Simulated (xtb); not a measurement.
xtb input (GFN1-xTB):

```bash
xtb mol.xyz --gfn 1 --sp --chrg 0 --uhf 1
```
mol.xyz:
```
8

C      1.76751175    -0.28952813     0.05533521
O      0.46893467     0.15848324    -0.32052906
B     -0.64729400    -0.15403985     0.35023717
O     -1.85634988     0.30244175    -0.05578214
H      1.72785983    -0.91214635     0.95034321
H      2.19004096    -0.86263111    -0.77002560
H      2.39489258     0.58171550     0.24381929
H     -2.58207219     0.01303004     0.50315564
```

End of the output:

```
         :::::::::::::::::::::::::::::::::::::::::::::::::::::
         ::                     SUMMARY                     ::
         :::::::::::::::::::::::::::::::::::::::::::::::::::::
         :: total energy             -15.066272186547 Eh    ::
         :: gradient norm              0.050540169873 Eh/a0 ::
         :: HOMO-LUMO gap              3.661168233972 eV    ::
         ::.................................................::
         :: SCC energy               -15.184424372761 Eh    ::
         :: -> electrostatic           0.069506181239 Eh    ::
         :: repulsion energy           0.119757686615 Eh    ::
         :: dispersion energy         -0.001605500402 Eh    ::
         :: halogen bond corr.         0.000000000000 Eh    ::
         :: add. restraining           0.000000000000 Eh    ::
         :: total charge               0.000000000000 e     ::
         :::::::::::::::::::::::::::::::::::::::::::::::::::::

           -------------------------------------------------
          |                Property Printout                |
           -------------------------------------------------

    * Orbital Energies and Occupations

         #    Occupation            Energy/Eh            Energy/eV
      -------------------------------------------------------------
         1        2.0000           -0.7796673             -21.2158
         2        2.0000           -0.7649634             -20.8157
         3        2.0000           -0.6744051             -18.3515
         4        2.0000           -0.6212707             -16.9056
         5        2.0000           -0.5958816             -16.2148
         6        2.0000           -0.5848367             -15.9142
         7        2.0000           -0.5658249             -15.3969
         8        2.0000           -0.5544057             -15.0861
         9        2.0000           -0.5300074             -14.4222
        10        2.0000           -0.4949051             -13.4671
        11        2.0000           -0.4733175             -12.8796
        12        1.0000           -0.2823277              -7.6825 (HOMO)
        13                         -0.1477823              -4.0214 (LUMO)
        14                         -0.1394227              -3.7939
        15                         -0.0987930              -2.6883
        16                         -0.0733087              -1.9948
Note: The following floating-point exceptions are signalling: IEEE_DENORMAL
normal termination of xtb
        17                         -0.0728452              -1.9822
        18                          0.0628441               1.7101
        19                          0.2546120               6.9283
        20                          0.2655956               7.2272
        21                          0.3575825               9.7303
        22                          0.4113861              11.1944
        23                          0.4835898              13.1591
        24                          0.6125623              16.6687
      -------------------------------------------------------------
                  HL-Gap            0.1345455 Eh            3.6612 eV
             Fermi-level           -0.2964388 Eh           -8.0665 eV

  Mulliken/CM5 charges         n(s)   n(p)   n(d)
     1C     0.17079  0.05635   0.972  2.857  0.000
     2O    -0.43170 -0.45443   1.663  4.769  0.000
     3B     0.42127  0.33021   0.967  1.611  0.000
     4O    -0.53368 -0.66970   1.680  4.853  0.000
     5H     0.00316  0.06463   0.997  0.000  0.000
     6H     0.02794  0.08782   0.972  0.000  0.000
     7H     0.02794  0.08782   0.972  0.000  0.000
     8H     0.31428  0.49730   0.686  0.000  0.000

Wiberg/Mayer (AO) data.
largest (>0.10) Wiberg bond orders for each atom

 ---------------------------------------------------------------------------
     #   Z sym  total        # sym  WBO       # sym  WBO       # sym  WBO
 ---------------------------------------------------------------------------
     1   6 C    3.912 --     7 H    0.984     6 H    0.984     5 H    0.980
                             2 O    0.935
     2   8 O    2.240 --     3 B    1.208     1 C    0.935
     3   5 B    2.552 --     2 O    1.208     4 O    1.198
     4   8 O    2.131 --     3 B    1.198     8 H    0.871
     5   1 H    1.036 --     1 C    0.980
     6   1 H    1.020 --     1 C    0.984
     7   1 H    1.020 --     1 C    0.984
     8   1 H    0.956 --     4 O    0.871
 ---------------------------------------------------------------------------

Topologies differ in total number of bonds
Writing topology from bond orders to xtbtopo.mol

 dipole moment from electron density (au)
     X       Y       Z
   0.1459  -0.6700   0.9250  total (Debye):    2.927

           -------------------------------------------------
          | TOTAL ENERGY              -15.066272186547 Eh   |
          | GRADIENT NORM               0.050540169873 Eh/α |
          | HOMO-LUMO GAP               3.661168233972 eV   |
           -------------------------------------------------

------------------------------------------------------------------------
------------------------------------------------------------------------
 total:
 SCF:
```
